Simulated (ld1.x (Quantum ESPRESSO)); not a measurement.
**LDA (PZ) TM dataset for Am, scalar-relativistic all-electron reference.**

americium (Am), norm-conserving Troullier–Martins (Kleinman–Bylander form), made with ld1.x (Quantum ESPRESSO) 7.5 (LDA (PZ), scalar-relativistic). Core [Rn], reference 5f7 6d0 7s1 7p1. Waves: 7p (bound): rc 4.20 bohr; 6d (bound, empty): rc 3.90 bohr; 5f (bound): rc 1.96 bohr; 7s (bound): rc 3.30 bohr. Local part: the s channel. Core correction: Bessel-smoothed model core inside 0.70 bohr.

Poles of the logarithmic derivatives, all-electron (AE) and pseudo (PS). s: poles at 0.0, 2.8 (AE) and 0.0, 2.3, 4.8 (PS) Ry. p: poles at 0.8, 3.9 (AE) and 0.7, 3.0 (PS) Ry. d: poles at -0.0, 2.1 (AE) and -0.0, 2.3 (PS) Ry. f: poles at -0.3, 1.5, 4.1 (AE) and -0.3, 1.8 (PS) Ry. Test radius 4.55 bohr.

* Cutoffs needed: 90 Ry and 120 Ry (the cutoffs (Ry, on a coarse ladder) from which the occupation-weighted sum of valence levels, in a spherical-Bessel basis at the reference potential, stays within 10 and 1 mRy of its value at 400 Ry)
* Ghost test: no extra level below or beside the all-electron valence levels (p, d, f, s tested) (spherical-Bessel basis up to 400 Ry, 20 bohr box)
* Configuration tests: 1 of 9 tests not solved or not reliable

The run behind this needed 3.4 s of wall time on one thread (processor not recorded).
